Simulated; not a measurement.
The numbers below are computed, except where a source is named.
All-electron atom: Ni10+ in [Ar].

Level of theory: non-relativistic Kohn-Sham, r2SCAN, spin-unpolarised, spherical densities, point nucleus; meta-GGA in the generalised Kohn-Sham scheme (a radial shooting solver on a logarithmic mesh with Libxc functionals).

Energy parts (eV):
| part | energy |
|---|---|
| total | -40023.359 |
| kinetic | 40003.589 |
| electron-nucleus | -90548.779 |
| Hartree | 12007.500 |
| exchange-correlation | -1485.668 |

Orbitals (lengths in bohr, moments of r in powers of bohr; <r^-3> diverges for s and p1/2):
orbital  occ.  eigenvalue (eV)  <r^-3>     <r^2>      <r>
1s          2        -8416.008       -  0.004036  0.05486
2s          2        -1245.883       -   0.07184   0.2470
2p          6        -1121.085   599.7   0.05699   0.2158
3s          2        -345.9174       -    0.5207   0.6763
3p          6        -305.3634   101.6    0.5282   0.6767
3d          0        -239.9787   13.44    0.4929   0.6475
4s          0        -142.7766       -     2.355    1.447

The highest occupied level is 3p at -305.36 eV. Summed over all electrons, <r^2> = 4.704 bohr^2, which gives a Langevin (diamagnetic) susceptibility term of -3.73 x 10^-6 cm^3/mol. The electron density at the nucleus is 1.499e+04 e/bohr^3.

Run time: the calculation behind this needed 0.05 s on one thread (processor not recorded).
